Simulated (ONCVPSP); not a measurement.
## Building the ONCV potential for bismuth (Bi) (PBE, scalar-relativistic).

The input file (ONCVPSP 4.0.1):

```
# ATOM AND REFERENCE CONFIGURATION
# atsym  z   nc   nv     iexc    psfile
  Bi 83.00   12    3        4      upf
#
#   n    l    f
    1    0    2.00
    2    0    2.00
    2    1    6.00
    3    0    2.00
    3    1    6.00
    3    2   10.00
    4    0    2.00
    4    1    6.00
    4    2   10.00
    4    3   14.00
    5    0    2.00
    5    1    6.00
    5    2   10.00
    6    0    2.00
    6    1    2.00
#
# PSEUDOPOTENTIAL AND OPTIMIZATION
# lmax
    3
#
#   l,   rc,      ep,       ncon, nbas, qcut
    0    1.50    0.00    4    8    4.10
    1    1.45    0.00    4    8    5.20
    2    1.45    0.00    4    9   11.30
    3    1.85    0.35    4    7    5.60
#
# LOCAL POTENTIAL
# lloc, lpopt,  rc(5),   dvloc0
    1    5    1.45    0.00
#
# VANDERBILT-KLEINMAN-BYLANDER PROJECTORs
# l, nproj, debl
    0    2    3.70
    1    0    2.70
    2    3    2.10
    3    3    0.80
#
# MODEL CORE CHARGE
# icmod, fcfact, rcfact
    3    5.00    1.40
#
# LOG DERIVATIVE ANALYSIS
# epsh1, epsh2, depsh
   -3.00    5.00    0.02
#
# OUTPUT GRID
# rlmax, drl
    6.00    0.01
#
# TEST CONFIGURATIONS
# ncnf
    4
# nvcnf
#   n    l    f
    3
    5    2   10.00
    6    0    2.00
    6    1    3.00
#
    3
    5    2   10.00
    6    0    2.00
    6    1    1.00
#
    3
    5    2   10.00
    6    0    2.00
    6    1    0.00
#
    3
    5    2   10.00
    6    0    1.00
    6    1    4.00
#
```

Command:

```bash
oncvpsp.x < Bi.dat > Bi.out
```

Output (shortened: citation, most of the input echo, consistency checks and plot data are left out):

```
ONCVPSP  (Optimized Norm-Conservinng Vanderbilt PSeudopotential)
scalar-relativistic version 4.0.1

#   n    l    f        energy (Ha)
    1    0    2.00    -3.3330554E+03
    2    0    2.00    -5.9909457E+02
    2    1    6.00    -5.1238174E+02
    3    0    2.00    -1.4484215E+02
    3    1    6.00    -1.2007609E+02
    3    2   10.00    -9.5241801E+01
    4    0    2.00    -3.3477326E+01
    4    1    6.00    -2.5365157E+01
    4    2   10.00    -1.6104200E+01
    4    3   14.00    -5.9074101E+00
    5    0    2.00    -6.0979191E+00
    5    1    6.00    -3.8219456E+00
    5    2   10.00    -1.2932538E+00
    6    0    2.00    -8.1253368E-01
    6    1    2.00    -4.2038539E-01

Reference configufation results
  iterations    23
  all-electron total energy (Ha)   -2.15304800D+04

Begin loop to  construct optimized pseudo wave functions
and semi-local pseudopoentials for all angular momenta

   Wellstate for l =  0  n =  8
     eigenvalue =   2.8875
     asymptotic potential =   3.3875
     half-point radius =  3.0447

Calculating optimized projector #   1

 for l=   0

    Fraction of norm inside rc  0.169170
    Optimizing pswf for qcut=   4.11 a_B^-1,  ecut=   8.45 Ha

optimize: ERROR ps0norm > uunorm, code will stop
```

The run stopped because the continuity conditions at rc already need more norm inside rc than the all-electron wave has, so norm conservation cannot be met.

The run took about 0.43 s on one core of a shared server CPU.
